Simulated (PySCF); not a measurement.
Isomers of C9H14, one GFN2-xTB conformer each. Single-point energies are computed at PBE0/pcSseg-1 (PySCF, gas phase, no added dispersion term), electronic only.

Problem. Rank them by PBE0/pcSseg-1 energy, lowest first (kcal/mol).
A. `[CH3:1][C:2]#[C:3]/[C:4]([CH3:5])=[C:6](\[CH3:7])[CH2:8][CH3:9]` with C4–C6–C8–C9 83°
B. `[CH3:1][CH:2]([CH3:3])[C:4]1=[CH:5][CH2:6][CH:7]=[CH:8][CH2:9]1` with C1–C2–C4–C5 -127°, C4–C5–C6–C7 10°, C5–C6–C7–C8 -10°, C7–C8–C9–C4 12°, C2–C4–C9–C8 168°
C. `[CH3:1][CH2:2][C:3]1=[CH:4][CH:5]=[CH:6][C:7]1([CH3:8])[CH3:9]` with C1–C2–C3–C4 0°
D. `[CH2:1]=[CH:2][C@@H:3]1[CH2:4][CH:5]=[CH:6][CH2:7][CH2:8][CH2:9]1` with C1–C2–C3–C4 -122°, C2–C3–C4–C5 156°, C3–C4–C5–C6 33°, C5–C6–C7–C8 30°, C6–C7–C8–C9 -81°
E. `[CH2:1]=[CH:2][C:3](=[CH2:4])[CH:5]1[CH2:6][CH2:7][CH2:8][CH2:9]1` with C1–C2–C3–C4 175°, C2–C3–C5–C6 169°, C3–C5–C6–C7 168°, C5–C6–C7–C8 -37°, C6–C7–C8–C9 14°, C7–C8–C9–C5 14°
F. `[CH:1]#[C:2]/[C:3](=[CH:4]/[CH2:5][CH3:6])[CH:7]([CH3:8])[CH3:9]` with C3–C4–C5–C6 -110°, C2–C3–C7–C8 -57°
G. tetramethylcyclopentadiene, `CC1=C(C)C(C)=C(C)C1`
H. `[CH3:1][CH2:2][C:3]1=[C:4]([CH3:5])[CH2:6][CH2:7][CH:8]=[CH:9]1` with C1–C2–C3–C4 89°, C3–C4–C6–C7 36°, C4–C6–C7–C8 -47°, C6–C7–C8–C9 32°, C2–C3–C9–C8 162°

Solution. G (0.0), H (6.7), B (8.9), C (8.9), E (18.2), D (19.9), A (37.4), F (46.0).

As drawn, the highest has a C≡C bond, which the lowest lacks. Neighbours under 2.5 kcal/mol apart (CCC1=C(C)CCC=C1 and CC(C)C1=CCC=CC1; CC(C)C1=CCC=CC1 and CCC1=CC=CC1(C)C; C=CC(=C)C1CCCC1 and C=C[C@@H]1CC=CCCC1) can change places with a better method, another conformer or zero-point energy. GFN2-xTB itself gives, in the same order: 0.0, 8.2, 12.0, 10.1, 20.7, 22.9, 36.8, 46.1. Both levels put the same isomer lowest; measured from each level's own lowest isomer, the values differ by up to 3.1 kcal/mol (CC(C)C1=CCC=CC1: 12.0 against 8.9).

Problem. Which frontier levels, dipoles and rotational constants go with these structures?

Solution. 
```json
{"SMILES": "CC1=C(C)C(C)=C(C)C1", "HOMO (eV, PBE0/pcSseg-1)": "-5.47", "LUMO (eV)": "0.04", "dipole (D)": "0.15", "A, B, C (MHz)": "2203, 1484, 911.5"}
{"SMILES": "CCC1=C(C)CCC=C1", "HOMO (eV, PBE0/pcSseg-1)": "-5.81", "LUMO (eV)": "-0.44", "dipole (D)": "0.52", "A, B, C (MHz)": "2280, 1422, 994.9"}
{"SMILES": "CC(C)C1=CCC=CC1", "HOMO (eV, PBE0/pcSseg-1)": "-6.55", "LUMO (eV)": "0.60", "dipole (D)": "0.25", "A, B, C (MHz)": "3125, 1059, 963.8"}
{"SMILES": "CCC1=CC=CC1(C)C", "HOMO (eV, PBE0/pcSseg-1)": "-6.00", "LUMO (eV)": "-0.32", "dipole (D)": "0.70", "A, B, C (MHz)": "2339, 1400, 1090"}
{"SMILES": "C=CC(=C)C1CCCC1", "HOMO (eV, PBE0/pcSseg-1)": "-6.67", "LUMO (eV)": "-0.68", "dipole (D)": "0.35", "A, B, C (MHz)": "2789, 1152, 922.0"}
{"SMILES": "C=C[C@@H]1CC=CCCC1", "HOMO (eV, PBE0/pcSseg-1)": "-6.92", "LUMO (eV)": "0.39", "dipole (D)": "0.39", "A, B, C (MHz)": "2831, 1158, 958.1"}
{"SMILES": "CC#C/C(C)=C(\\C)CC", "HOMO (eV, PBE0/pcSseg-1)": "-6.04", "LUMO (eV)": "-0.06", "dipole (D)": "0.18", "A, B, C (MHz)": "3077, 809.4, 690.1"}
{"SMILES": "C#C/C(=C/CC)C(C)C", "HOMO (eV, PBE0/pcSseg-1)": "-6.62", "LUMO (eV)": "-0.43", "dipole (D)": "0.95", "A, B, C (MHz)": "2057, 1059, 867.6"}
```

Timing: 8 timed runs behind this (PBE0/pcSseg-1 NMR shielding; inputs of 23 atoms) needed 34 s to 2.4 min of wall time each (median 60 s), on one thread of various AMD EPYC and Arm Neoverse processors (where recorded). Some hosts were shared with other jobs.
